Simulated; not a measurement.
The numbers below are computed, except where a source is named.
Species: Mc. Configuration: [Rn] 5f14 6d10 7s2 7p3 (a chosen configuration; the ground configuration is not known). Code: a radial shooting solver on a logarithmic mesh with Libxc functionals. Model: Dirac Kohn-Sham, LDA (Slater exchange, Perdew-Wang correlation), spin-unpolarised, spherical densities, finite nucleus; open shells fill j = l - 1/2 first; Fermi nuclear charge, rms radius 6.1 fm (estimated from 0.836 A^(1/3) + 0.57 fm).

Normalised radial functions P(r) = r R(r) (large component), r in bohr:

| r | 7p3/2 |
|---|---|
| 0.0008416 | 0.0007 |
| 0.001159 | 0.0012 |
| 0.001609 | 0.0021 |
| 0.002233 | 0.0037 |
| 0.0031 | 0.0064 |
| 0.004304 | 0.0107 |
| 0.005975 | 0.0176 |
| 0.008228 | 0.0273 |
| 0.01142 | 0.0402 |
| 0.01586 | 0.0540 |
| 0.02201 | 0.0623 |
| 0.03056 | 0.0536 |
| 0.04242 | 0.0169 |
| 0.05841 | -0.0411 |
| 0.08109 | -0.0828 |
| 0.1126 | -0.0450 |
| 0.1563 | 0.0659 |
| 0.2169 | 0.1075 |
| 0.3011 | -0.0291 |
| 0.4147 | -0.1576 |
| 0.5757 | -0.0272 |
| 0.7991 | 0.2131 |
| 1.109 | 0.1856 |
| 1.54 | -0.1332 |
| 2.121 | -0.4467 |
| 2.944 | -0.5668 |
| 4.087 | -0.4802 |
| 5.673 | -0.2937 |
| 7.876 | -0.1245 |
| 10.93 | -0.0332 |

7p3/2: eigenvalue -2.784 eV, 5 radial nodes at r = 0.0469, 0.130, 0.286, 0.596, 1.37 bohr, <r> = 3.78 bohr, 90 % of the charge inside 5.81 bohr.

Run time: the calculation behind this took 0.26 s of wall time on one thread (processor not recorded).
